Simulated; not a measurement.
`C=C[Te][SiH2]C` + `NB(N)O` → `COB(N)N` + `C=C[Te][SiH3]`  (substitution at a C–Si bond)

Computed with an electronic-structure code on PBE0-D4/def2-TZVP structures; ΔE is electronic, products minus reactants. CBS: MP2 limit from def2 TZ/QZ plus the TZ coupled-cluster correction, frozen cores. Functionals use def2-TZVPP. def2 core potentials past Kr. For Te outer-core shells are correlated without core-valence functions, which leaves a few kJ/mol of doubt a bond. Each species was taken in one conformer, which may not be the lowest.

(1) Is it downhill or uphill in electronic energy at CCSD(T)/CBS, and by how much? (An estimate is asked.)

(2) What do these levels give: revPBE-D4, r2SCAN-D4, B97M-V, r2SCANh-D4, CAM-B3LYP-D4, PBE-QIDH, r2SCAN, PBE0, r2SCAN0, BHLYP, MP2/def2-TZVPP, HF/def2-QZVPP? (Best estimate.)

Largest T1 diagnostic among the species: 0.011.

## Answers

(1) Computed: Uphill: ΔE = +24.1 kcal/mol.

(2) Computed: revPBE-D4 22.7, r2SCAN-D4 23.4, B97M-V 23.0, r2SCANh-D4 23.6, CAM-B3LYP-D4 21.8, PBE-QIDH 24.1, r2SCAN 23.3, PBE0 23.1, r2SCAN0 23.6, BHLYP 21.5, MP2/def2-TZVPP 25.1, HF/def2-QZVPP 20.1 kcal/mol.

Leaving LDA and LC-ωPBE aside and taking each functional with its dispersion term where it has one, the values, not all of them listed here, spread over 2.6 kcal/mol, from BLYP-D4 to PBE-QIDH. In def2-TZVPP, CCSD(T) changes the Hartree–Fock value by +2.9 kcal/mol (the triples alone add +0.2 kcal/mol) and MP2 changes it by +5.0 kcal/mol. At CCSD(T), def2-SVP lies −5.1 kcal/mol from the extrapolated value and def2-TZVPP −1.1 kcal/mol.

Wall times of runs on species here (9 to 13 atoms): revPBE-D4/def2-TZVPP single point (4 runs), 1 to 7 s each on 2 to 4 threads, plus one NVIDIA H100 GPU for one of the runs; PBE0-D4/def2-TZVP vibrational analysis (4 runs), 80 s to 3.7 min each on 2 to 4 threads, plus one NVIDIA H100 GPU for one of the runs. They ran on AMD EPYC 7R13 or Arm Neoverse V2 (where recorded). Some hosts and some GPUs were shared, so the times are rough. The program was a development build.
